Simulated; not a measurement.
Gd4+, 60 electrons, occupied as [Kr] 4d10 4f6 5s2 5p5 6p1 (not the ground configuration).

All-electron calculation, Dirac Kohn-Sham, LDA (Slater exchange, Perdew-Wang correlation), spin-unpolarised, spherical densities, finite nucleus; open shells fill j = l - 1/2 first; Fermi nuclear charge, rms radius 5.1569 fm. Program: a radial shooting solver on a logarithmic mesh with Libxc functionals.

Energy parts (hartree):
| part | energy |
|---|---|
| total | -11267.2223 |
| kinetic | 12282.6872 |
| electron-nucleus | -27570.2291 |
| Hartree | 4260.5745 |
| exchange-correlation | -240.2550 |

Orbitals (lengths in bohr, moments of r in powers of bohr; <r^-3> diverges for s and p1/2; r(max) is where P^2 peaks):
| orbital | occ. | eigenvalue (hartree) | <r^2> | <r^-3> | <r> | r(max) | small-component weight |
|---|---|---|---|---|---|---|---|
| 1s1/2 | 2 | -1839.238 | 0.0006559 | - | 0.02192 | 0.01393 | 5.68e-02 |
| 2s1/2 | 2 | -305.2301 | 0.01023 | - | 0.09282 | 0.07924 | 1.25e-02 |
| 2p1/2 | 2 | -290.0686 | 0.007423 | - | 0.07749 | 0.05982 | 1.26e-02 |
| 2p3/2 | 4 | -264.5290 | 0.008657 | 9895 | 0.08433 | 0.06565 | 1.17e-02 |
| 3s1/2 | 2 | -69.20039 | 0.06832 | - | 0.2443 | 0.2247 | 3.97e-03 |
| 3p1/2 | 2 | -62.60843 | 0.06359 | - | 0.2338 | 0.2118 | 3.91e-03 |
| 3p3/2 | 4 | -57.37247 | 0.07068 | 2096 | 0.2469 | 0.2242 | 3.65e-03 |
| 3d3/2 | 4 | -45.93498 | 0.05640 | 352.4 | 0.2189 | 0.1779 | 3.54e-03 |
| 3d5/2 | 6 | -44.79323 | 0.05838 | 313.2 | 0.2229 | 0.1814 | 3.46e-03 |
| 4s1/2 | 2 | -15.48421 | 0.3445 | - | 0.5523 | 0.5158 | 1.27e-03 |
| 4p1/2 | 2 | -12.91496 | 0.3617 | - | 0.5637 | 0.5198 | 1.20e-03 |
| 4p3/2 | 4 | -11.73688 | 0.4002 | 472.4 | 0.5931 | 0.5461 | 1.11e-03 |
| 4d3/2 | 4 | -7.48902 | 0.4555 | 67.76 | 0.6268 | 0.5530 | 9.43e-04 |
| 4d5/2 | 6 | -7.27478 | 0.4703 | 59.42 | 0.6370 | 0.5616 | 9.19e-04 |
| 5s1/2 | 2 | -3.56888 | 1.834 | - | 1.280 | 1.173 | 3.02e-04 |
| 5p1/2 | 2 | -2.80796 | 2.197 | - | 1.398 | 1.261 | 2.54e-04 |
| 5p3/2 | 3 | -2.61470 | 2.432 | 77.42 | 1.471 | 1.327 | 2.32e-04 |
| 4f5/2 | 6 | -2.23593 | 0.7756 | 9.054 | 0.7881 | 0.5558 | 5.82e-04 |
| 4f7/2 | 0 | -2.20525 | 0.7912 | 8.763 | 0.7959 | 0.5604 | 5.73e-04 |
| 5d3/2 | 0 | -1.54988 | 3.974 | 7.612 | 1.871 | 1.627 | 1.45e-04 |
| 5d5/2 | 0 | -1.52606 | 4.089 | 6.684 | 1.898 | 1.652 | 1.41e-04 |
| 6s1/2 | 0 | -1.28851 | 8.568 | - | 2.778 | 2.629 | 8.09e-05 |
| 6p1/2 | 1 | -1.06940 | 10.67 | - | 3.099 | 2.941 | 6.77e-05 |
| 6p3/2 | 0 | -1.02601 | 11.49 | 17.73 | 3.217 | 3.067 | 6.41e-05 |
| 5f5/2 | 0 | -0.70232 | 12.40 | 0.5499 | 3.310 | 2.957 | 5.31e-05 |
| 5f7/2 | 0 | -0.70048 | 12.49 | 0.5429 | 3.322 | 2.970 | 5.31e-05 |
| 7p1/2 | 0 | -0.55845 | 33.08 | - | 5.447 | 5.520 | 3.24e-05 |
| 7p3/2 | 0 | -0.54036 | 35.12 | 7.427 | 5.613 | 5.698 | 3.10e-05 |

The highest occupied level is 6p1/2 at -29.100 eV. The configuration is held as typed, so some empty levels lie below it. The electron density at the nucleus is 6.26e+05 e/bohr^3. Summed over all electrons, <r^2> = 39.53 bohr^2, which gives a Langevin (diamagnetic) susceptibility term of -31.3 x 10^-6 cm^3/mol. The density falls to 0.001 e/bohr^3 at r = 4.11 bohr.

Run on one thread of a shared host, so times are rough (Intel(R) Xeon(R) Platinum 8488C): 0.2 s of CPU time, 0.2 s wall, 15 iterations on 2266 mesh points.
